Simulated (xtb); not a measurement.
xtb was given this input, which puts SF6 in an excited quintet state (its ground state is a closed-shell singlet) at a fixed geometry:
```
$ xtb mol.xyz --gfn 2 --chrg 0 --uhf 4 --json

# file mol.xyz
7

F      0.60583172    -0.46165382    -1.39611638
S      0.00000000     0.00000000     0.00000000
F      1.29819968    -0.54124302     0.74231451
F     -0.69061044    -1.42240255     0.17066190
F     -1.29819968     0.54124302    -0.74231451
F      0.69061044     1.42240255    -0.17066190
F     -0.60583172     0.46165382     1.39611638
```

Problem. What does this run give for the dipole moment, total energy, partial charges in atom order?

Solution. Three degenerate orbitals hold a third of an electron each here, so the charge distribution keeps the symmetry of the octahedron. 
```
Quantity                                                                                     Value
-----------------------------  -------------------------------------------------------------------
dipole moment                                                                               0.00 D
total energy                                                                           -30.8062 Eh
partial charges in atom order  F1 -0.25, S2 1.53, F3 -0.25, F4 -0.25, F5 -0.25, F6 -0.25, F7 -0.25
```
